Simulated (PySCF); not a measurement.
**NMR data sheet: C₅H₁₄O₂Si**

```
Formula                               : C5H14O2Si
SMILES                                : CC[Si](C)(OC)OC
Point group of the computed structure : C1
Degrees of unsaturation               : 0
Carbon signals                        : 4
Proton signals                        : 4
```

Bonds (- single, = double, # triple, : aromatic): C1-C2, C2-Si3, Si3-C4, Si3-O5, O5-C6, Si3-O7, O7-C8. C1 carries H9, H10, H11; C2 carries H12, H13; C4 carries H14, H15, H16; C6 carries H17, H18, H19; C8 carries H20, H21, H22.

- PBE0/pcSseg-1 with gauge-including orbitals
- geometry from GFN2-xTB
- program: PySCF 2.14.0 with density-fitted response routines
- one averaged value for each set of equivalent atoms, in vacuum, no relativistic terms, a single conformation

δ = σ(ref) − σ, references computed at the same level: 1H and 13C and 29Si vs TMS; H2O for 17O.

| carbon | δC, type | δH (multiplicity) | HMBC from (2–3 bonds) | span of the C tensor (ppm) |
| --- | --- | --- | --- | --- |
| C1 | 8.3, CH3 | 1.03 (t) | H12/H13 | 14 |
| C2 | 10.3, CH2 | 0.42 (q) | H9/H10/H11, H14/H15/H16 | 21 |
| C4 | -4.4, CH3 | -0.05 (s) | H12/H13 | 16 |
| C6/C8 | 52.0, CH3 | 3.79 (s) | – | 76 |

Other nuclei:
| atoms | nucleus | environment | δ (ppm) | σ (ppm) |
| --- | --- | --- | --- | --- |
| Si3 | 29Si | silicon bonded to 2 C, 2 O | -10.4 | 359.6 |
| O5/O7 | 17O | oxygen bonded to C, Si | 22.6 | 313.5 |

Carbon types of the structure: 1 × CH2, 4 × CH3, which accounts for all hydrogens. δC 52.0: methyl carbon bonded to O; the inductive effect lowers its shielding. δC 10.3: sp3 CH2 bonded to Si; an electropositive neighbour leaves it electron-rich and shielded. δC 8.3: methyl carbon; saturated and bonded to C and H only. δH 3.79: hydrogen on a methyl carbon bonded to O; its carbon carries O, which withdraws density. δH -0.05: hydrogen on a methyl carbon bonded to Si; an electropositive neighbour shields it, as in TMS itself.

Shifts are as computed. Against solution values, carbons near 30 ppm lie about +3 ppm off and those near 130 ppm about +5 ppm. Of 1211 compounds with measured shifts, 218 miss one by over three times the rms of a fit or turn the order of signals round; such compounds aren't used in these exercises. Experimental scales use liquid or dissolved standards, which lie at an offset from isolated H2O (liquid H2O: subtract about 36 ppm). No couplings were computed; multiplicities are counted from neighbouring protons, with m where these are inequivalent, close in shift, in a saturated or five-membered ring or joined by F or P, and br s for small geminal =CH2 splittings.

The PBE0/pcSseg-1 NMR shielding run behind this (22 atoms in its input) took 29 s of wall time on one thread of Intel Xeon 6975P-C, with a peak memory of 1 GiB. The host was shared, so the time is rough.
